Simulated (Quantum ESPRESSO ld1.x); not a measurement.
Am, configuration [Rn] 5f7 7s2 (the NIST ground configuration). Calculated with ld1.x of Quantum ESPRESSO 7.5: non-relativistic Kohn-Sham, LDA (Slater exchange, Perdew-Zunger correlation), spin-polarised, spherical densities, point nucleus; open shells are filled with parallel spins first; relativity is left out, which matters for an element this heavy.

Radial electron density D(r) = 4 pi r^2 rho(r):

```
   r/bohr * D(r) (the largest magnitude, 177, reaches the edge; | marks zero)
0.0007334 |*
0.0008606 | *
 0.001018 | *
 0.001195 |  *
 0.001402 |   *
 0.001658 |    *
 0.001946 |     *
 0.002302 |       *
 0.002702 |          *
 0.003196 |            *
  0.00375 |                *
 0.004401 |                   *
 0.005206 |                       *
  0.00611 |                           *
 0.007227 |                               *
 0.008481 |                                  *
 0.009953 |                                    *
  0.01177 |                                     *
  0.01382 |                                     *
  0.01634 |                                    *
  0.01918 |                                   *
  0.02251 |                                   *
  0.02663 |                                      *
  0.03125 |                                           *
  0.03696 |                                                 *
  0.04337 |                                                     *
  0.05131 |                                                      *
  0.06021 |                                                   *
  0.07066 |                                                *
  0.08359 |                                              *
  0.09809 |                                                 *
    0.116 |                                                     *
   0.1362 |                                                    *
   0.1598 |                                             *
    0.189 |                                     *
   0.2218 |                                   *
   0.2624 |                                       *
   0.3079 |                                       *
   0.3643 |                               *
   0.4275 |                    *
   0.5016 |              *
   0.5934 |            *
   0.6964 |            *
   0.8238 |          *
   0.9667 |       *
    1.134 |     *
    1.342 |   *
    1.575 |  *
    1.863 | *
    2.186 |*
    2.565 |*
    3.035 *
    3.561 *
    4.213 *
    4.944 *
    5.848 *
    6.863 *
    8.054 *
    9.527 *
    11.18 *
    13.23 *
```

D(r) has 5 maxima, at r = 0.0120, 0.0493, 0.123, 0.289, 0.658 bohr, and minima at 0.0203, 0.0810, 0.213, 0.579 bohr, inside which lie 1.91, 11.44, 31.11, 62.57 electrons.

The run behind this took 1.8 s of wall time on one thread of Intel Xeon at 2.6 GHz. The host was shared, so the time is rough.
